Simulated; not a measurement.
The berkelium ion Bk4+, 93 electrons, occupied as [Hg] 5f7 6p5 7s1 (not the ground configuration).

Method: Dirac Kohn-Sham, LDA (Slater exchange, Perdew-Wang correlation), spin-unpolarised, spherical densities, finite nucleus; open shells fill j = l - 1/2 first; Fermi nuclear charge, rms radius 5.82 fm (estimated from 0.836 A^(1/3) + 0.57 fm); computed with a radial shooting solver on a logarithmic mesh with Libxc functionals.

Energy parts (Ry):
part                        energy
total                  -64358.8500
kinetic                 81123.0492
electron-nucleus      -167956.3259
Hartree                 23496.3619
exchange-correlation    -1021.9352

Orbitals (lengths in bohr, moments of r in powers of bohr; <r^-3> diverges for s and p1/2):
| orbital | occ. | eigenvalue (Ry) | <r^-3> | small-component weight |
|---|---|---|---|---|
| 1s1/2 | 2 | -9676.434 | - | 1.44e-01 |
| 2s1/2 | 2 | -1847.662 | - | 3.43e-02 |
| 2p1/2 | 2 | -1787.984 | - | 3.46e-02 |
| 2p3/2 | 4 | -1421.165 | 42880 | 2.86e-02 |
| 3s1/2 | 2 | -476.9733 | - | 1.19e-02 |
| 3p1/2 | 2 | -449.1092 | - | 1.19e-02 |
| 3p3/2 | 4 | -363.4327 | 10880 | 1.01e-02 |
| 3d3/2 | 4 | -319.0090 | 1949 | 9.98e-03 |
| 3d5/2 | 6 | -302.1584 | 1451 | 9.55e-03 |
| 4s1/2 | 2 | -127.8497 | - | 4.40e-03 |
| 4p1/2 | 2 | -114.9728 | - | 4.31e-03 |
| 4p3/2 | 4 | -92.02055 | 2957 | 3.62e-03 |
| 4d3/2 | 4 | -71.47633 | 503.1 | 3.41e-03 |
| 4d5/2 | 6 | -67.33474 | 363.8 | 3.25e-03 |
| 4f5/2 | 6 | -40.24934 | 92.85 | 2.91e-03 |
| 4f7/2 | 8 | -39.12205 | 86.26 | 2.84e-03 |
| 5s1/2 | 2 | -31.88236 | - | 1.50e-03 |
| 5p1/2 | 2 | -26.64471 | - | 1.40e-03 |
| 5p3/2 | 4 | -20.82005 | 747.1 | 1.15e-03 |
| 5d3/2 | 4 | -13.10092 | 108.1 | 9.43e-04 |
| 5d5/2 | 6 | -12.22841 | 76.84 | 8.87e-04 |
| 6s1/2 | 2 | -7.43078 | - | 3.87e-04 |
| 6p1/2 | 2 | -5.80444 | - | 3.23e-04 |
| 6p3/2 | 3 | -4.74677 | 131.9 | 2.48e-04 |
| 5f5/2 | 6 | -3.85200 | 10.86 | 4.89e-04 |
| 5f7/2 | 1 | -3.72612 | 9.877 | 4.70e-04 |
| 7s1/2 | 1 | -2.57425 | - | 9.67e-05 |

The highest occupied level is 7s1/2 at -35.024 eV. The density falls to 0.001 e/bohr^3 at r = 3.87 bohr. The electron density at the nucleus is 9.411e+06 e/bohr^3.

Run on one thread of a shared host, so times are rough (Arm Neoverse N1): 0.25 s of CPU time, 0.25 s wall, 14 iterations on 2266 mesh points.
